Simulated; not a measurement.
All-electron atom: Lr LXVII in [Kr] 4d1.

All-electron calculation, non-relativistic Kohn-Sham, TPSS, spin-polarised, spherical densities, point nucleus; open shells are filled with parallel spins first (spin-orbit coupling, left out, can overturn this in heavy ions); meta-GGA in the generalised Kohn-Sham scheme; relativity is left out, which matters for an element this heavy. Program: a radial shooting solver on a logarithmic mesh with Libxc functionals.

Energy parts (eV):
part                       energy
total                  -811252.59
kinetic                 811193.99
electron-nucleus      -1748655.07
Hartree                 135864.90
exchange-correlation     -9656.41

Orbitals (lengths in bohr, moments of r in powers of bohr; <r^-3> diverges for s and p1/2):
orbital,occ.,eigenvalue (eV),<r^-3>,<r^4>,<r^2>
1s down,1,-131140.6,-,2.076e-07,0.0002873
1s up,1,-131140.6,-,2.076e-07,0.0002873
2s up,1,-26588.19,-,0.00003165,0.004360
2s down,1,-26586.06,-,0.00003165,0.004360
2p up,3,-25945.34,40110,0.00001949,0.003193
2p down,3,-25943.76,40110,0.00001949,0.003192
3s up,1,-9734.500,-,0.0009021,0.02486
3s down,1,-9733.611,-,0.0009011,0.02485
3p up,3,-9429.013,9711,0.0007676,0.02249
3p down,3,-9428.047,9713,0.0007668,0.02248
3d up,5,-8874.526,1784,0.0004695,0.01675
3d down,5,-8872.802,1784,0.0004692,0.01674
4s up,1,-4877.636,-,0.01108,0.08998
4s down,1,-4872.643,-,0.01110,0.09005
4p up,3,-4734.650,3404,0.01057,0.08720
4p down,3,-4729.520,3399,0.01059,0.08727
4d up,1,-4484.185,611.0,0.009094,0.07943
4d down,0,-4478.849,610.9,0.009109,0.07948

The highest occupied level is 4d up at -4484.2 eV. Spin moment in Bohr magnetons: 1. For comparison, the ionisation energy in NIST's Atomic Spectra Database is 4630 eV (theoretical). In exact Kohn-Sham theory the highest level is minus the ionisation energy, but local and semilocal functionals leave it too shallow, through self-interaction and a potential that decays too fast; potentials with the right tail come closer. The density falls to 0.001 e/bohr^3 at r = 0.74 bohr. The electron density at the nucleus is 7.929e+05 e/bohr^3. The spin density at the nucleus is -2.400 e/bohr^3 (1s -0.049, 2s -3.718, 3s -3.836, 4s 5.203).

Timing: the run behind this took 0.14 s of wall time on one thread (processor not recorded).
